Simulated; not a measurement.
Reactions of `C#[C][Ge]([Cl])([Cl])[Cl]`.

Calculated with an electronic-structure code (gas phase, PBE0-D4/def2-TZVP geometries, no zero-point term in ΔE). CCSD(T)/CBS adds triple-zeta CCSD(T) − MP2 to the extrapolated MP2 energy (def2 sets, frozen cores). This one scheme is used for every species, atoms too. No spin–orbit coupling; open shells (•) take unrestricted orbitals. Spin–orbit coupling would lower the free atoms: a little for C, Cl; clearly for Ge. def2 core potentials past Kr. For Ge, I, Se, Sn outer-core shells are correlated without core-valence functions, so the limit isn't a true one: a few kJ/mol of doubt a bond, and 10 to 20 or more in all where bonds break to atoms. Scalar relativity is left out up to krypton. One conformer a species, not always the lowest.

```tsv
reaction	CCSD(T)/def2-SVP (eV)	CCSD(T)/CBS(def2) (eV)
`C#[C][Ge]([Cl])([Cl])[Cl]` + H₂ → `[Cl][GeH]([Cl])[Cl]` + `C#C`	-0.11	-0.08
`C#[C][Ge]([Cl])([Cl])[Cl]` + HI → `[Cl][Ge]([Cl])([Cl])[I]` + `C#C`	-0.51	-0.67
`C#[C][Ge]([Cl])([Cl])[Cl]` + `[NH2][SnH3]` → `C#C[NH][SnH3]` + `[Cl][GeH]([Cl])[Cl]`	0.42	0.58
`C#[C][Ge]([Cl])([Cl])[Cl]` → 2 C• + 3 Cl• + Ge• + H•	25.01	26.87
`C#[C][Ge]([Cl])([Cl])[Cl]` + H₂S → `[SH][Ge]([Cl])([Cl])[Cl]` + `C#C`	-0.27	-0.36
`C#[C][Ge]([Cl])([Cl])[Cl]` + H₂Se → `[Cl][Ge]([Cl])([Cl])[SeH]` + `C#C`	-0.35	-0.49
`C#[C][Ge]([Cl])([Cl])[Cl]` + HCl → `[Cl][Ge]([Cl])([Cl])[Cl]` + `C#C`	-0.49	-0.51
`C#[C][Ge]([Cl])([Cl])[Cl]` + NH₃ → `[NH2][Ge]([Cl])([Cl])[Cl]` + `C#C`	-0.10	-0.08
```

Largest T1 diagnostic: 0.014, for `C#C[NH][SnH3]`.

Wall-clock times of runs on species here (2 to 9 atoms): CCSD(T)/def2-SVP single point (16 runs), 0.1 to 20 s each on 2 to 4 threads; PBE0-D4/def2-TZVP vibrational analysis (16 runs), 0.15 s to 2.9 min each on 2 to 4 threads, plus one NVIDIA H100 GPU for one of the runs. They ran on various AMD EPYC, Arm Neoverse and Intel Xeon processors (where recorded). Some hosts and some GPUs were shared, so the times are rough. The program was a development build.
